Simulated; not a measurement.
Input (r2SCAN/def2-TZVP):

Input:
```yaml
crystal:
  periodic: [false, false, false]
  atoms:
    - {symbol: Sn, position_ang: [0.00624545, 0.00001533, 0.04778301]}
    - {symbol: H, position_ang: [-0.14809190, -1.26562731, -1.19522083]}
    - {symbol: H, position_ang: [-0.16418077, 1.26486076, -1.19392983]}
basis:
  gaussian:
    orbitals: def2-TZVP
hamiltonian:
  xc: {name: r2SCAN}
relax: {f_tol: 0.003, max_steps: 100}
```

Output:

```
Functional definition: r2SCAN
integrals: 0.01 GiB planned
476 factors; their error is unknown
mean field: 0.13 GiB planned
mean field evaluation 1: about -5864.2616 eV, gradient 1.3e1 eV
mean field evaluation 2: about -5864.3152 eV, gradient 1.3e1 eV
mean field evaluation 4: about -5864.9258 eV, gradient 3.8e-1 eV
mean field evaluation 8: about -5864.9197 eV, gradient 6.6e-3 eV
mean field -5864.91973706 eV, -215.5318249514 hartree, gradient 5.5e-5 eV, S^2 0.000000; 0 other end points of the search recorded, 0 dependent functions left out
the calculation of the forces begins
reference -5864.91974931 eV, -215.5318254018 hartree; 12, 12 occupied and 50, 50 virtual orbitals, 476 factors
relax step   1: F+E_penalty+E_count = -5864.91973706 eV  Δ(F+E_penalty+E_count) = +0.000e0 eV  max|allowed force component| = 1.024e-1 eV/Å  Δτ_max = 0.0000 Å  (24 SCF iters, accepted)
these checks for a lower state are left out or cut short: starts, cluster_reference, orbital_swaps, neighbouring_geometries, increment
integrals: 0.01 GiB planned
476 factors; their error is unknown
mean field: 0.13 GiB planned
mean field evaluation 16: about -5864.9191 eV, gradient 1.2e-1 eV
mean field -5864.91915006 eV, -215.5318033797 hartree, gradient 2.3e-5 eV, S^2 0.000000; 0 other end points of the search recorded, 0 dependent functions left out
the calculation of the forces begins
reference -5864.91916233 eV, -215.5318038305 hartree; 12, 12 occupied and 50, 50 virtual orbitals, 476 factors
relax step   2: F+E_penalty+E_count = -5864.91915006 eV  Δ(F+E_penalty+E_count) = +5.870e-4 eV  max|allowed force component| = 8.618e-2 eV/Å  Δτ_max = 0.0320 Å  (29 SCF iters, rejected (line search))
these checks for a lower state are left out or cut short: starts, cluster_reference, orbital_swaps, neighbouring_geometries, increment
integrals: 0.01 GiB planned
476 factors; their error is unknown
mean field: 0.13 GiB planned
mean field -5864.92071773 eV, -215.5318609905 hartree, gradient 2.3e-5 eV, S^2 0.000000; 0 other end points of the search recorded, 0 dependent functions left out
the calculation of the forces begins
reference -5864.92072999 eV, -215.5318614411 hartree; 12, 12 occupied and 50, 50 virtual orbitals, 476 factors
relax step   3: F+E_penalty+E_count = -5864.92071773 eV  Δ(F+E_penalty+E_count) = -9.807e-4 eV  max|allowed force component| = 9.614e-4 eV/Å  Δτ_max = 0.0121 Å  (30 SCF iters, accepted)
integrals: 0.01 GiB planned
476 factors; their error is unknown
mean field: 0.13 GiB planned
mean field evaluation 32: about -5864.2595 eV, gradient 1.3e1 eV
mean field -5864.92071773 eV, -215.5318609905 hartree, gradient 2.5e-5 eV, S^2 0.000000; 1 other end points of the search recorded, 0 dependent functions left out
the calculation of the forces begins
reference -5864.92072999 eV, -215.5318614411 hartree; 12, 12 occupied and 50, 50 virtual orbitals, 476 factors
Total energy: -5864.92072999 eV, -215.5318614411 hartree
Atom 0 at     0.006243     0.000015     0.047765 Å, force    -0.000126    -0.000000    -0.000961 eV/Å
Atom 1 at    -0.148168    -1.253503    -1.195205 Å, force     0.000066    -0.000560     0.000480 eV/Å
Atom 2 at    -0.164102     1.252737    -1.193927 Å, force     0.000059     0.000561     0.000481 eV/Å
Dipole moment:     0.020031     0.000049     0.153252 e Å
```
